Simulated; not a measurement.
(1) Predict a relaxed structure of BMe2(k2-BH4) (C2H10B2), charge 0, singlet, at PBE0-D4/def2-SVP.

Results:

(1) 
```xyz
14

B    -0.0474   -0.0315    0.0294
C    -0.8747    0.6967    1.1642
H    -1.9465    0.7066    0.9042
H    -0.5602    1.7324    1.3571
H    -0.7967    0.1335    2.1093
C    -0.3646   -1.5242   -0.3873
H    -1.4125   -1.6092   -0.7209
H    -0.2693   -2.1895    0.4871
H     0.2810   -1.9158   -1.1865
B     1.2734    0.8504   -0.7985
H     1.5104    1.9880   -0.4765
H     1.9010    0.2900   -1.6622
H     0.0100    0.7623   -1.0885
H     1.2963    0.1102    0.2690
```
 This is one stationary point.

Cost: the PBE0-D4/def2-SVP relaxation behind this (14 atoms in its input) took 15 s on 4 threads of AMD EPYC 7R43. The host was shared, so the time is rough. The program was a development build.
